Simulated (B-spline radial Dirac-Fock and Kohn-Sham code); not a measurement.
## Form factor and incoherent scattering function of Kr⁹⁺

System: Kr⁹⁺ in the configuration [Ar] 3d9.

Input file task.json (cfg lists n, l and occupation; rrms is the nuclear radius in fm):

```json
{"items": [{
  "Z": 36,
  "q": 9,
  "cfg": [[1, 0, 2], [2, 0, 2], [2, 1, 6], [3, 0, 2], [3, 1, 6], [3, 2, 9]],
  "A": 84,
  "rrms": 4.1884,
  "do": ["scatter"],
  "s": [0.0, 0.09, 0.11, 0.14, 0.17, 0.21, 0.25, 0.31, 0.39, 0.48, 0.59, 0.73, 0.9, 1.1, 1.36, 1.68, 2.07, 2.56, 3.15, 3.89, 4.8, 5.92, 7.3],
  "pz": [0, 0.1, 0.2, 0.3, 0.4, 0.5, 0.6, 0.8, 1.0, 1.2, 1.4, 1.6, 1.8, 2.0, 2.5, 3.0, 4.0, 5.0, 7.0, 10.0, 15.0, 20.0, 30.0, 40.0, 60.0, 100.0],
  "hv_scatter": [1000, 2000, 5000, 8047.8, 10000, 17479.3, 100000, 1000000]
}]}
```

Launch: `python xray_run.py task.json out`

Level of theory: Dirac-Fock orbitals of the configuration average with a finite nucleus; an atomic code on a B-spline grid. f₀ is the Fourier transform of the spherical electron density, S the Waller-Hartree incoherent function, and s = sin θ/λ. The electron scattering factor follows from the Mott-Bethe formula f_e = 0.023934 Å⁻¹·(Z − f₀)/s².

```csv
s (Å⁻¹),f₀,S,f_e (Å)
0,27.000,0.000,–
0.09,26.656,0.310,27.608
0.11,26.489,0.460,18.812
0.14,26.180,0.735,11.991
0.17,25.805,1.066,8.443
0.21,25.209,1.584,5.856
0.25,24.517,2.177,4.397
0.31,23.328,3.171,3.156
0.39,21.544,4.616,2.275
0.48,19.402,6.292,1.724
0.59,16.806,8.277,1.320
0.73,13.828,10.573,0.996
0.9,10.970,12.951,0.740
1.1,8.683,15.210,0.540
1.36,6.972,17.437,0.376
1.68,5.849,19.402,0.256
2.07,4.918,21.113,0.174
2.56,3.875,22.641,0.117
3.15,2.827,23.864,0.080
3.89,1.974,24.780,0.054
4.8,1.453,25.423,0.036
5.92,1.168,25.916,0.024
7.3,0.962,26.321,0.016
```

f₀ starts at the number of electrons, 27, and has fallen to half at s ≈ 0.75 Å⁻¹. The sum of ⟨r²⟩ over the electrons is 5.811 bohr². For an ion f_e diverges as s goes to zero, because of the net charge.

Values without a named source are computed, but for edge energies of neutral atoms, which are taken from tables.
